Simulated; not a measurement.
Born–Oppenheimer molecular dynamics of ClFGeH$_{4}$ (7 atoms, charge 0, multiplicity 1). It starts at the highest image of a converged band. Of that band: A vibrational analysis at the climbing image gives 2 clearly imaginary modes (268i, 72i cm⁻¹): a point of higher order, so a lower path passes nearby.

Theory: RKS PBE-D4/def2-SVP.

```json
{
  "ensemble": "NVE (velocity Verlet)",
  "time step": "0.5 fs",
  "steps asked": "200",
  "starting velocities drawn for": "300 K",
  "seed": "9203"
}
```

Frames 0.5 fs apart, positions in Å, forces in eV/Å.

Velocities at 70 fs (Å/ps):

```
Ge 6.43 -0.26 -3.42
F 3.95 -0.20 0.62
H 6.64 -0.12 -2.02
H 6.12 21.69 4.00
H 8.71 3.60 15.54
Cl -15.74 -0.20 6.20
H -6.13 4.42 -1.09
```

```xyz
7
Properties=species:S:1:pos:R:3:forces:R:3 time_fs=70 energy_less_start_eV=-0.598 T=1225
Ge -0.004 0.000 -0.142 0.92 -0.25 -0.24
F 0.096 0.006 1.619 -0.25 -0.11 0.77
H 1.522 -0.047 -0.453 -0.04 0.08 -0.23
H -0.586 1.379 -0.484 -0.25 -0.08 -0.29
H -0.595 -1.377 -0.553 -0.22 0.33 -0.09
Cl -2.875 0.001 1.209 -0.28 -0.04 0.18
H -1.837 -0.108 1.999 0.12 0.06 -0.10
7
Properties=species:S:1:pos:R:3:forces:R:3 time_fs=70.5 energy_less_start_eV=-0.600 T=1228
Ge -0.001 0.000 -0.144 0.89 -0.05 -0.17
F 0.098 0.006 1.620 -0.26 -0.10 0.72
H 1.525 -0.047 -0.454 -0.04 0.08 -0.23
H -0.583 1.390 -0.483 -0.20 -0.22 -0.26
H -0.591 -1.374 -0.546 -0.26 0.27 -0.13
Cl -2.883 0.001 1.212 -0.23 -0.04 0.20
H -1.840 -0.105 1.998 0.09 0.06 -0.13
7
Properties=species:S:1:pos:R:3:forces:R:3 time_fs=71 energy_less_start_eV=-0.600 T=1229
Ge 0.002 0.000 -0.146 0.86 0.15 -0.10
F 0.100 0.006 1.620 -0.26 -0.10 0.67
H 1.528 -0.047 -0.456 -0.04 0.08 -0.23
H -0.581 1.400 -0.482 -0.14 -0.36 -0.24
H -0.587 -1.372 -0.538 -0.30 0.20 -0.16
Cl -2.891 0.000 1.215 -0.18 -0.04 0.22
H -1.842 -0.103 1.998 0.06 0.06 -0.15
7
Properties=species:S:1:pos:R:3:forces:R:3 time_fs=71.5 energy_less_start_eV=-0.600 T=1228
Ge 0.006 0.000 -0.147 0.84 0.34 -0.03
F 0.102 0.006 1.621 -0.27 -0.09 0.62
H 1.532 -0.047 -0.459 -0.04 0.08 -0.23
H -0.579 1.409 -0.481 -0.10 -0.48 -0.22
H -0.584 -1.368 -0.532 -0.33 0.13 -0.20
Cl -2.899 0.000 1.218 -0.13 -0.04 0.24
H -1.845 -0.100 1.996 0.03 0.07 -0.18
7
Properties=species:S:1:pos:R:3:forces:R:3 time_fs=72 energy_less_start_eV=-0.599 T=1227
Ge 0.009 0.000 -0.149 0.82 0.51 0.04
F 0.104 0.006 1.621 -0.27 -0.09 0.56
H 1.534 -0.046 -0.462 -0.05 0.08 -0.23
H -0.577 1.417 -0.481 -0.06 -0.58 -0.20
H -0.582 -1.365 -0.525 -0.37 0.06 -0.23
Cl -2.907 0.000 1.222 -0.08 -0.05 0.25
H -1.847 -0.098 1.994 0.00 0.07 -0.19
7
Properties=species:S:1:pos:R:3:forces:R:3 time_fs=72.5 energy_less_start_eV=-0.598 T=1225
Ge 0.012 0.000 -0.151 0.80 0.66 0.11
F 0.105 0.006 1.622 -0.28 -0.08 0.50
H 1.537 -0.045 -0.465 -0.05 0.07 -0.23
H -0.576 1.424 -0.482 -0.02 -0.67 -0.18
H -0.581 -1.361 -0.519 -0.39 0.00 -0.26
Cl -2.915 0.000 1.225 -0.05 -0.05 0.26
H -1.850 -0.095 1.992 -0.02 0.07 -0.21
7
Properties=species:S:1:pos:R:3:forces:R:3 time_fs=73 energy_less_start_eV=-0.598 T=1225
Ge 0.016 0.000 -0.153 0.79 0.78 0.18
F 0.107 0.005 1.623 -0.28 -0.08 0.44
H 1.540 -0.044 -0.469 -0.05 0.07 -0.23
H -0.574 1.429 -0.483 0.01 -0.74 -0.16
H -0.581 -1.357 -0.514 -0.42 -0.06 -0.28
Cl -2.923 0.000 1.228 -0.02 -0.05 0.27
H -1.853 -0.092 1.989 -0.03 0.07 -0.22
7
Properties=species:S:1:pos:R:3:forces:R:3 time_fs=73.5 energy_less_start_eV=-0.599 T=1227
Ge 0.019 -0.001 -0.154 0.77 0.88 0.25
F 0.109 0.005 1.623 -0.28 -0.07 0.38
H 1.543 -0.043 -0.474 -0.05 0.06 -0.22
H -0.573 1.433 -0.484 0.03 -0.78 -0.15
H -0.582 -1.353 -0.509 -0.44 -0.11 -0.30
Cl -2.930 0.000 1.231 0.01 -0.04 0.27
H -1.855 -0.088 1.986 -0.04 0.07 -0.22
7
Properties=species:S:1:pos:R:3:forces:R:3 time_fs=74 energy_less_start_eV=-0.602 T=1232
Ge 0.022 -0.001 -0.156 0.76 0.94 0.31
F 0.111 0.005 1.624 -0.28 -0.07 0.31
H 1.545 -0.042 -0.479 -0.05 0.06 -0.22
H -0.571 1.435 -0.486 0.04 -0.81 -0.14
H -0.584 -1.350 -0.505 -0.44 -0.14 -0.32
Cl -2.938 0.000 1.234 0.02 -0.04 0.27
H -1.858 -0.085 1.982 -0.04 0.06 -0.22
7
Properties=species:S:1:pos:R:3:forces:R:3 time_fs=74.5 energy_less_start_eV=-0.608 T=1241
Ge 0.026 -0.001 -0.158 0.74 0.97 0.38
F 0.112 0.005 1.625 -0.28 -0.06 0.25
H 1.548 -0.040 -0.484 -0.05 0.05 -0.21
H -0.570 1.434 -0.488 0.04 -0.81 -0.14
H -0.587 -1.347 -0.502 -0.44 -0.17 -0.32
Cl -2.946 0.000 1.238 0.03 -0.04 0.26
H -1.861 -0.082 1.978 -0.04 0.06 -0.21
7
Properties=species:S:1:pos:R:3:forces:R:3 time_fs=75 energy_less_start_eV=-0.615 T=1252
Ge 0.029 -0.001 -0.160 0.72 0.95 0.43
F 0.114 0.005 1.626 -0.28 -0.06 0.18
H 1.550 -0.039 -0.490 -0.05 0.04 -0.20
H -0.568 1.432 -0.490 0.04 -0.79 -0.13
H -0.591 -1.344 -0.500 -0.43 -0.17 -0.33
Cl -2.954 -0.001 1.241 0.03 -0.04 0.24
H -1.863 -0.078 1.973 -0.03 0.06 -0.20
7
Properties=species:S:1:pos:R:3:forces:R:3 time_fs=75.5 energy_less_start_eV=-0.624 T=1267
Ge 0.033 0.000 -0.161 0.70 0.91 0.49
F 0.116 0.004 1.627 -0.28 -0.05 0.11
H 1.552 -0.037 -0.497 -0.05 0.03 -0.19
H -0.566 1.428 -0.493 0.03 -0.75 -0.13
H -0.596 -1.342 -0.498 -0.41 -0.16 -0.32
Cl -2.962 -0.001 1.244 0.03 -0.03 0.23
H -1.866 -0.074 1.968 -0.01 0.05 -0.18
```

Of the whole run (100 fs, mean temperature of the second half 1178 K): The conserved energy stayed within 0.054 meV per atom of its start (net change 0.018 meV per atom), so the integration is sound. The kinetic energy rose, since the run started high on the potential surface and went downhill. It ends in pieces (ClH + FGeH3), so much of that is their flight and rotation, not heat. A run of 0.1 ps of so small a system gives no equilibrium averages. The orbitals stay closed-shell, which can raise the energy where a bond breaks towards radicals; this wasn't checked here.

Time of the run: 3.6 min on 2 threads of Arm Neoverse V1, with other jobs on the host, peak memory 0.12 GiB.
